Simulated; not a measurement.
Reaction (cleavage of the Ge–Al bond): `[Cl][AlH][GeH3]` + `CN[SiH2]O` → `C[N]([GeH3])[SiH2]O` + `[AlH2][Cl]`

Isolated molecules relaxed with PBE0-D4/def2-TZVP; ΔE leaves out vibrations. CBS: MP2 limit from def2 TZ/QZ plus the TZ coupled-cluster correction, frozen cores. This one scheme is used for every species. DFT in def2-TZVPP. B3LYP here is the variant with VWN-RPA as its local correlation; programs differ in this. For Ge outer-core shells are correlated without core-valence functions, which leaves a few kJ/mol of doubt a bond. Scalar relativity is left out up to krypton. One conformer a species, not always the lowest.

| level | ΔE (kJ/mol) | difference from CCSD(T)/CBS |
| --- | --- | --- |
| PBE-D4 | 37.1 | 16.1 |
| r2SCAN-D4 | 29.9 | 8.9 |
| PBE0-D4 | 34.2 | 13.2 |
| B3LYP-D4 | 24.8 | 3.8 |
| ωB97X-V | 21.1 | 0.1 |
| ωB97M-V | 22.0 | 1.0 |
| B2PLYP | 24.1 | 3.1 |
| HF/def2-TZVPP | 18.9 | -2.1 |
| SCS-MP2/def2-QZVPP | 11.0 | -10.0 |
| HF/CBS(def2) | 18.2 | -2.8 |
| CCSD(T)/CBS | 21.0 | 0 |

Largest T1 diagnostic among the species: 0.012.

From PBE to PBE0 (25 % exact exchange), in def2-TZVPP and without D4, ΔE moves by −3.7 kJ/mol. The D4 term adds −9.6 kJ/mol with B3LYP and −5.2 kJ/mol with PBE0; it sums over pairs of atoms, weighted by their polarisabilities, and B3LYP, whose exchange is more repulsive, gets the larger term.

CCSD(T)/CBS has its own doubt, a few kJ/mol and more with outer-core shells, so smaller differences from it don't rank the levels.

Wall-clock times of runs on species here (4 to 14 atoms): PBE-D4/def2-TZVPP single point (4 runs), 0.5 to 4.6 s each on 2 to 4 threads, plus one NVIDIA H100 GPU for one of the runs; PBE0-D4/def2-TZVP vibrational analysis (3 runs), 2.9 s to 2.4 min each on 2 to 4 threads. They ran on various AMD EPYC and Arm Neoverse processors (where recorded). Some hosts and some GPUs were shared, and the program was a development build.
